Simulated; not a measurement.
Results of a calculation; reference values are marked as such.
The gallium ion Ga+, 30 electrons, occupied as [Ar] 3d10 4s2 (the NIST ground configuration).

Level of theory: scalar-relativistic Kohn-Sham, LB94 model potential, spin-unpolarised, spherical densities, finite nucleus; Fermi nuclear charge, rms radius 3.9973 fm (a radial shooting solver on a logarithmic mesh with Libxc functionals).

Energy parts (hartree):
part                   energy
kinetic            1986.43909
electron-nucleus  -4689.42246
Hartree             834.88015
(The LB94 potential has no energy functional, so no total or exchange-correlation energy is given.)

Orbitals (lengths in bohr, moments of r in powers of bohr):
| orbital | occ. | eigenvalue (hartree) | <r^2> | <r> |
|---|---|---|---|---|
| 1s | 2 | -379.4067 | 0.003162 | 0.04850 |
| 2s | 2 | -47.60466 | 0.05556 | 0.2171 |
| 2p | 6 | -41.62856 | 0.04416 | 0.1899 |
| 3s | 2 | -6.03181 | 0.4943 | 0.6543 |
| 3p | 6 | -4.23694 | 0.5470 | 0.6809 |
| 3d | 10 | -1.32228 | 0.8172 | 0.7946 |
| 4s | 2 | -0.81729 | 5.164 | 2.121 |
| 4p | 0 | -0.52527 | 8.245 | 2.670 |
| 4d | 0 | -0.23305 | 25.81 | 4.738 |
| 4f | 0 | -0.11835 | 87.44 | 8.813 |
| 5s | 0 | -0.28090 | 31.27 | 5.268 |

The highest occupied level is 4s at -22.240 eV. Summed over all electrons, <r^2> = 23.15 bohr^2, which gives a Langevin (diamagnetic) susceptibility term of -18.3 x 10^-6 cm^3/mol. The electron density at the nucleus is 2.856e+04 e/bohr^3 (large components only). The density falls to 0.001 e/bohr^3 at r = 3.64 bohr.

The calculation behind this took 1.1 s of wall time on one thread (processor not recorded).
